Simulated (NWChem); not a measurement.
```tsv
	SMILES	formula	geometry optimised at
A	[NH2][In]([NH2])[Cl]	InN2H4Cl	PBE0/def2-SVP
B	[OH][Sr][SH]	SrH2SO	PBE0/def2-SVP
C	[Ag](<-[OH2])[Cl]	AgH2OCl	PBE0/def2-SVP
D	[OH][Be][SH]	BeH2SO	PBE0/def2-SVP
```

Rank by vertical ionisation energy (ΔSCF), lowest first, as NWChem gives it at PBE/def2-SVP; def2 core potentials past Kr. Flexible species stand in one conformer each, which need not be the lowest.

B (7.82 eV), A (8.66 eV), C (9.10 eV), D (9.75 eV)
